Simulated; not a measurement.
The numbers below are computed, except where a source is named.
Task: The mean radii <r> (bohr) of the occupied orbitals of an atom or ion are listed with their occupations. Level of theory: Dirac Kohn-Sham, AM05, spin-unpolarised, spherical densities, finite nucleus; Fermi nuclear charge, rms radius of each element as measured or else 0.836 A^(1/3) + 0.57 fm (a radial shooting solver on a logarithmic mesh with Libxc functionals).

| orbital | occ. | <r> |
|---|---|---|
| 1s1/2 | 2 | 0.01458 |
| 2s1/2 | 2 | 0.06049 |
| 2p1/2 | 2 | 0.04923 |
| 2p3/2 | 4 | 0.05891 |
| 3s1/2 | 2 | 0.1573 |
| 3p1/2 | 2 | 0.1481 |
| 3p3/2 | 4 | 0.1656 |
| 3d3/2 | 4 | 0.1432 |
| 3d5/2 | 6 | 0.1484 |
| 4s1/2 | 2 | 0.3440 |
| 4p1/2 | 2 | 0.3431 |
| 4p3/2 | 4 | 0.3788 |
| 4d3/2 | 4 | 0.3780 |
| 4d5/2 | 6 | 0.3890 |
| 4f5/2 | 6 | 0.3850 |
| 4f7/2 | 8 | 0.3906 |
| 5s1/2 | 2 | 0.7322 |
| 5p1/2 | 2 | 0.7675 |
| 5p3/2 | 4 | 0.8490 |
| 5d3/2 | 4 | 0.9772 |
| 5d5/2 | 6 | 1.008 |
| 6s1/2 | 2 | 1.649 |
| 6p1/2 | 2 | 1.847 |
| 6p3/2 | 3 | 2.055 |

Name the element and its charge. Open shells, if any, fill j = l - 1/2 first.

Result: Z = 88, radium, charge +3: Ra3+ in [Hg] 6p5. The 1s radius gives Z: for a bare nucleus <r> = (2 gamma + 1)/(2Z) with gamma = sqrt(1 - (Z/c)^2), 0.01439 bohr for Z = 88, and screening makes it slightly larger (0.01458 here). The occupations add up to 85, and the charge is Z minus that.

The run behind this took 0.19 s on one thread (processor not recorded).
